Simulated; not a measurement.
Computed with an electronic-structure code on PBE0-D4/def2-TZVP structures; ΔE is electronic, products minus reactants. CBS: MP2 limit from def2 TZ/QZ plus the TZ coupled-cluster correction, frozen cores. DFT in def2-TZVPP. B3LYP here is the variant with VWN-RPA as its local correlation; programs differ in this. def2 core potentials past Kr. For Mg, Mo outer-core shells are correlated without core-valence functions, which leaves a few kJ/mol of doubt a bond. Each species was taken in one conformer, which may not be the lowest.

Consider the redistribution: `C[O][Mo](=[O])([Cl])([O]C)[O]C` + `[F][Mg][Cl]` → `C[O][Mo](=[O])([F])([O]C)[O]C` + `[Cl][Mg][Cl]`.

`C[O][Mo](=[O])([Cl])([O]C)[O]C`:

Z-matrix (Å, degrees):
```
Mo
O 1 1.848
Cl 1 2.358 2 83.9
O 1 1.878 2 88.3 3 -135.8
C 1 2.969 2 108.9 3 -142.3
O 1 1.659 2 102.1 3 113.1
O 1 1.867 2 158.4 3 -55.2
C 2 1.392 1 139.5 3 49.5
H 5 1.095 1 87.0 2 163.4
H 5 1.093 1 135.1 2 48.7
H 5 1.095 1 104.1 2 -88.2
C 7 1.394 1 136.1 2 4.5
H 8 1.096 2 109.5 1 -52.9
H 8 1.092 2 108.9 1 -172.7
H 8 1.095 2 110.4 1 67.3
H 12 1.093 7 108.8 1 -179.3
H 12 1.096 7 111.2 1 -58.9
H 12 1.095 7 109.5 1 61.1
```

`[F][Mg][Cl]`:

Cartesian coordinates in Å:
```
F -1.236 -0.998 1.016
Mg -0.093 -0.075 0.076
Cl 1.329 1.072 -1.092
```

`C[O][Mo](=[O])([F])([O]C)[O]C`:

```xyz
18

C    -0.238   -0.152    2.684
O    -0.095    0.785    1.662
Mo    0.332    0.755   -0.138
O     1.377    2.029   -0.359
F     0.294   -0.073   -1.849
O    -1.333    1.380   -0.672
C    -2.164    1.315   -1.791
O     1.389   -0.747    0.258
C     1.980   -1.789   -0.461
H    -1.254   -0.559    2.697
H     0.476   -0.970    2.525
H    -0.034    0.329    3.643
H    -3.136    0.902   -1.505
H    -2.306    2.321   -2.195
H    -1.711    0.677   -2.557
H     1.716   -2.747   -0.002
H     1.638   -1.783   -1.500
H     3.068   -1.673   -0.440
```

`[Cl][Mg][Cl]`:

```xyz
3

Cl   -1.227   -0.165    1.781
Mg    0.000   -0.001    0.000
Cl    1.227    0.167   -1.781
```

```csv
level,ΔE (kJ/mol)
BLYP-D4,-14.0
r2SCANh-D4,-27.5
r2SCAN0-D4,-28.4
PBE0,-28.2
B3LYP,-31.2
r2SCANh,-29.4
CAM-B3LYP,-36.1
SCS-MP2/def2-TZVPP,-4.0
```

(1) What does CCSD(T)/CBS give? (Best estimate.)

Largest T1 diagnostic among the species: 0.023, so the coupled-cluster value is less sure than usual.

Results:

(1) The program gave: -10.5 kJ/mol. The listed levels differ from it by -3.5, -17.0, -17.9, -17.7, -20.7, -18.9, -25.6, 6.5 kJ/mol.

The D4 term adds +11.1 kJ/mol with B3LYP and +6.0 kJ/mol with PBE0; it sums over pairs of atoms, weighted by their polarisabilities, and B3LYP, whose exchange is more repulsive, gets the larger term. Leaving LDA and LC-ωPBE aside and taking each functional with its dispersion term where it has one, the values, not all of them listed here, spread over 19.2 kJ/mol, from ωB97X-V to revPBE-D4.

CCSD(T)/CBS has its own doubt, a few kJ/mol and more with outer-core shells, so smaller differences from it don't rank the levels.

Wall-clock times of runs on species here (3 to 18 atoms): revPBE-D4/def2-TZVPP single point (4 runs), 0.4 to 2.9 s each on 2 to 4 threads, plus one NVIDIA H100 GPU for 2 of the runs; PBE-D4/def2-TZVPP single point (4 runs), 0.5 to 3.2 s each on 2 to 4 threads, plus one NVIDIA H100 GPU for 2 of the runs; r2SCANh-D4/def2-TZVPP single point (4 runs), 1.1 to 2.8 s each on 2 to 4 threads, plus one NVIDIA H100 GPU for 2 of the runs; LC-wPBE/def2-TZVPP single point (3 runs), 0.6 to 3.8 s each on 4 threads, plus one NVIDIA H100 GPU for 2 of the runs; PBE0-D4/def2-TZVP vibrational analysis (2 runs), 5.5 s each on 2 to 4 threads; PBE0-D4/def2-TZVP relaxation (4 runs), 2.8 to 94 s each on 2 to 4 threads, plus one NVIDIA H100 GPU for 2 of the runs. They ran on AMD EPYC 7R13 or Arm Neoverse V1 (where recorded). Some hosts and some GPUs were shared, so the times are rough. The program was a development build.
